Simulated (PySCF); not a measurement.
The structure below was handed to an optimiser as a first guess. B4Si2, start arrangement: planar ring, atoms in the order B-B-B-B-Si-Si.

```xyz
6

B      1.8562     0.0000     0.0000
B      0.9281     1.6075     0.0000
B     -0.9281     1.6075     0.0000
B     -1.8562     0.0000     0.0000
Si    -0.9281    -1.6075     0.0000
Si     0.9281    -1.6075     0.0000
```
Charge 0, spin multiplicity 1.

Method: PBE0-D3(BJ)/def2-SVP, restricted, density fitting in PySCF.

After 26 energy evaluations the energy has fallen by 159.3 kcal/mol and the atoms rearrange to a network that is planar, 8 bonds (2 B with 2 neighbours, 2 B with 3 neighbours, 2 Si with 3 neighbours), SMILES B1=[Si]2B1B1B=[Si]12. Against the start: Newly counted as bonds: B2–Si6 (3.21 → 2.02 Å), B3–Si5 (3.21 → 2.02 Å). The end point (C2v): minimum.

Final geometry:
```xyz
6

B      2.2916     0.3018     0.0000
B      0.8160     0.8379     0.0000
B     -0.8166     0.8379     0.0000
B     -2.2924     0.3019     0.0000
Si    -1.1850    -1.1517     0.0000
Si     1.1847    -1.1520     0.0000
```

Another start of this set ends 65.8 kcal/mol lower at this level (planar, 9 bonds (2 B with 3 neighbours, 2 B with 4 neighbours, 2 Si with 2 neighbours); C2h). The multiplicity was held at 1; other spin states were not compared, and one may lie lower. Bonds are judged by distance (1.2 times the sum of covalent radii, 1.32 for bridging hydrogen, 1.5 where pieces are held stiffly; atoms across a flat four-ring of two O, N, S or halogen bridges, and doubly bridged s-block atoms, are not joined).
